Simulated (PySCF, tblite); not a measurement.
Isomers of [C7H14O2P]- (charge -1), one GFN2-xTB conformer each. Single-point energies are computed at PBE0/pcSseg-1 (PySCF, gas phase, no added dispersion term), electronic only.

```csv
SMILES,GFN2-xTB relative energy (kJ/mol)
CCC[P@@](=O)([O-])C1CCC1,81.7
C/C=C/[P@](=O)([O-])C(C)(C)C,109.0
CC[C@@H](C)[P@](=O)([O-])C1CC1,101.5
CC(C)(C)[P@](=O)([O-])C1CC1,86.9
CC(C)[P@@](=O)([O-])C1CCC1,75.5
C/C=C\[P@@](=O)([O-])CC(C)C,125.7
C=CC[P@](=O)([O-])C(C)(C)C,108.2
C[P@](=O)([O-])C1CCCCC1,0.0
```

Conformers: `[CH3:1][CH2:2][CH2:3][P@@:4](=[O:5])([O-:6])[CH:7]1[CH2:8][CH2:9][CH2:10]1` (charge -1) with C1–C2–C3–P4 -167°, C2–C3–P4–O5 43°, C3–P4–C7–C8 -174°, P4–C7–C8–C9 104°, C7–C8–C9–C10 10°, C8–C9–C10–C7 -10°, P4–C7–C10–C9 -99°; `[CH3:1]/[CH:2]=[CH:3]/[P@:4](=[O:5])([O-:6])[C:7]([CH3:8])([CH3:9])[CH3:10]` (charge -1) with C2–C3–P4–O5 -8°; `[CH3:1][CH2:2][C@@H:3]([CH3:4])[P@:5](=[O:6])([O-:7])[CH:8]1[CH2:9][CH2:10]1` (charge -1) with C1–C2–C3–C4 -61°, C2–C3–P5–O6 48°, C3–P5–C8–C9 97°; `[CH3:1][C:2]([CH3:3])([CH3:4])[P@:5](=[O:6])([O-:7])[CH:8]1[CH2:9][CH2:10]1` (charge -1) with C2–P5–C8–C9 -163°; `[CH3:1][CH:2]([CH3:3])[P@@:4](=[O:5])([O-:6])[CH:7]1[CH2:8][CH2:9][CH2:10]1` (charge -1) with C1–C2–P4–O5 -64°, C2–P4–C7–C8 69°, P4–C7–C8–C9 122°, C7–C8–C9–C10 -9°, C8–C9–C10–C7 9°, P4–C7–C10–C9 -127°; `[CH3:1]/[CH:2]=[CH:3]\[P@@:4](=[O:5])([O-:6])[CH2:7][CH:8]([CH3:9])[CH3:10]` (charge -1) with C2–C3–P4–O5 -171°, C3–P4–C7–C8 160°, P4–C7–C8–C9 -168°; `[CH2:1]=[CH:2][CH2:3][P@:4](=[O:5])([O-:6])[C:7]([CH3:8])([CH3:9])[CH3:10]` (charge -1) with C1–C2–C3–P4 -127°, C2–C3–P4–O5 -51°; `[CH3:1][P@:2](=[O:3])([O-:4])[CH:5]1[CH2:6][CH2:7][CH2:8][CH2:9][CH2:10]1` (charge -1) with C1–P2–C5–C6 174°, P2–C5–C6–C7 175°, C5–C6–C7–C8 -57°, C6–C7–C8–C9 58°, C7–C8–C9–C10 -58°.

Task: What does PBE0/pcSseg-1 give for the same structures?

Result: 
```csv
SMILES,PBE0/pcSseg-1 E (Eh),PBE0/pcSseg-1 (kJ/mol),GFN2-xTB (kJ/mol),point group
C[P@](=O)([O-])C1CCCCC1,-766.41181,0.0,0.0,C1
C/C=C/[P@](=O)([O-])C(C)(C)C,-766.38060,82.0,109.0,C1
C=CC[P@](=O)([O-])C(C)(C)C,-766.37914,85.8,108.2,C1
C/C=C\[P@@](=O)([O-])CC(C)C,-766.37663,92.4,125.7,C1
CC(C)(C)[P@](=O)([O-])C1CC1,-766.37477,97.3,86.9,C1
CCC[P@@](=O)([O-])C1CCC1,-766.37216,104.1,81.7,C1
CC(C)[P@@](=O)([O-])C1CCC1,-766.37174,105.2,75.5,C1
CC[C@@H](C)[P@](=O)([O-])C1CC1,-766.37160,105.6,101.5,C1
```

Both levels put the same isomer lowest; measured from each level's own lowest isomer, the values differ by up to 33.3 kJ/mol (C/C=C\[P@@](=O)([O-])CC(C)C: 125.7 against 92.4). As drawn, the highest has a three-membered ring, which the lowest lacks. Neighbours under 21 kJ/mol apart (C/C=C/[P@](=O)([O-])C(C)(C)C and C=CC[P@](=O)([O-])C(C)(C)C; C=CC[P@](=O)([O-])C(C)(C)C and C/C=C\[P@@](=O)([O-])CC(C)C; C/C=C\[P@@](=O)([O-])CC(C)C and CC(C)(C)[P@](=O)([O-])C1CC1; CC(C)(C)[P@](=O)([O-])C1CC1 and CCC[P@@](=O)([O-])C1CCC1; others) can change places with a better method, another conformer or zero-point energy.

Task: What happens when harmonic zero-point energies from GFN2-xTB frequencies are added?

Result: 
```
                        SMILES  ZPE (kJ/mol)  electronic (kJ/mol)  with ZPE (kJ/mol)
       C[P@](=O)([O-])C1CCCCC1         531.2                  0.0                0.0
  C/C=C/[P@](=O)([O-])C(C)(C)C         517.1                 82.0               67.9
    C=CC[P@](=O)([O-])C(C)(C)C         517.2                 85.8               71.7
   C/C=C\[P@@](=O)([O-])CC(C)C         519.6                 92.4               80.8
   CC(C)(C)[P@](=O)([O-])C1CC1         522.0                 97.3               88.1
      CCC[P@@](=O)([O-])C1CCC1         526.5                104.1               99.4
    CC(C)[P@@](=O)([O-])C1CCC1         525.8                105.2               99.8
CC[C@@H](C)[P@](=O)([O-])C1CC1         524.1                105.6               98.5
```

The zero-point energies span 14.1 kJ/mol. The lowest isomer stays, but the order above it changes.

Wall-clock times with 24 atoms in the input, where recorded: PBE0/pcSseg-1 NMR shielding in PySCF (8 runs), 45 s to 5.4 min each. They ran on one thread of various Arm Neoverse and Intel Xeon processors (where recorded). The times give a sense of scale. Some hosts were shared, so the times are rough.
